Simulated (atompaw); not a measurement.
## PBE PAW (atompaw) dataset for tin, scalar-relativistic all-electron reference.

atompaw 4.2.0.5 input, output lines left out:

```
Sn 50
GGA-PBE scalarrelativistic loggrid 1500 logderivrange -4 5 226
5 5 4 0 0 0
5 1 1
0 0 0
c
c
c
c
v
c
c
c
v
c
v
2
2.45 2.35 1.80 1.45
y
-0.9
n
y
-0.1
n
y
-2.15
n
modrrkj vanderbiltortho sinc
bessel
2.45
2.45
2.45
2.45
2.45
1.25
```

Is a potential produced?

No. atompaw 4.2.0.5 stopped with "atompaw: The overlap operator has at least one negative eigenvalue!": the overlap operator built from these waves and projectors is not positive definite.

The atompaw run behind this lasted 2.9 s of wall time on one thread (processor not recorded).
